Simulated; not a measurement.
All-electron atom: U78+ in [Ne] 3s2 3p2.

Method: non-relativistic Kohn-Sham, PBE, spin-polarised, spherical densities, point nucleus; open shells are filled with parallel spins first (spin-orbit coupling, left out, can overturn this in heavy ions); relativity is left out, which matters for an element this heavy; computed with a radial shooting solver on a logarithmic mesh with Libxc functionals.

Energy parts (hartree):
| part | energy |
|---|---|
| total | -17665.3554 |
| kinetic | 17664.7508 |
| electron-nucleus | -36443.0898 |
| Hartree | 1290.1435 |
| exchange-correlation | -177.1598 |

Orbitals (lengths in bohr, moments of r in powers of bohr; r(max) is where P^2 peaks):
orbital,occ.,eigenvalue (hartree),<1/r>,<r^4>,r(max),<r^2>
1s up,1,-3956.373,91.47,3.270e-07,0.01091,0.0003605
1s down,1,-3956.032,91.47,3.269e-07,0.01091,0.0003605
2s up,1,-891.7348,21.97,0.00004806,0.05866,0.005392
2s down,1,-891.4622,21.98,0.00004796,0.05866,0.005388
2p up,3,-874.4248,21.96,0.00002955,0.04536,0.003948
2p down,3,-874.0541,21.96,0.00002951,0.04538,0.003946
3s up,1,-375.2273,9.394,0.001157,0.1515,0.02834
3s down,1,-374.0265,9.382,0.001162,0.1515,0.02840
3p up,2,-368.6589,9.348,0.0009615,0.1411,0.02536
3p down,0,-367.4364,9.344,0.0009652,0.1411,0.02540

The highest occupied level is 3p up at -10031.7 eV. Summed over all electrons, <r^2> = 0.1426 bohr^2, which gives a Langevin (diamagnetic) susceptibility term of -0.113 x 10^-6 cm^3/mol. The density falls to 0.001 e/bohr^3 at r = 0.46 bohr. Spin moment in Bohr magnetons: 2. Virial ratio -V/T = 2.00003.

Timing: the calculation behind this needed 0.09 s (wall time) on one thread (processor not recorded).
